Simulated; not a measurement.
The numbers below are computed, except where a source is named.
The radium ion Ra44+, 44 electrons, occupied as [Kr] 4d8. Level of theory: non-relativistic Kohn-Sham, LDA (Slater exchange, Perdew-Wang correlation), spin-unpolarised, spherical densities, point nucleus; relativity is left out, which matters for an element this heavy (a radial shooting solver on a logarithmic mesh with Libxc functionals). Some entries of the table are withheld. Estimate them.

orbital  occ.  eigenvalue (eV)  <r^2> (bohr^2)  <1/r> (bohr^-1)
1s          2        -93497.47       0.0003951            87.40
2s          2              (1)        0.006087            20.68
2p          6        -17167.76        0.004474            20.73
3s          2              (2)         0.03616            8.200
3p          6        -5576.985         0.03300            8.159
3d         10        -5108.568         0.02503            8.084
4s          2        -2641.741          0.1419            4.037
4p          6        -2527.078          0.1396            3.985
4d          8              (3)          0.1316            3.883

Answer. 
(1) 2s eigenvalue (eV): -17701.15
(2) 3s eigenvalue (eV): -5829.189
(3) 4d eigenvalue (eV): -2320.253

The calculation behind this took 0.07 s of wall time on one thread (processor not recorded).
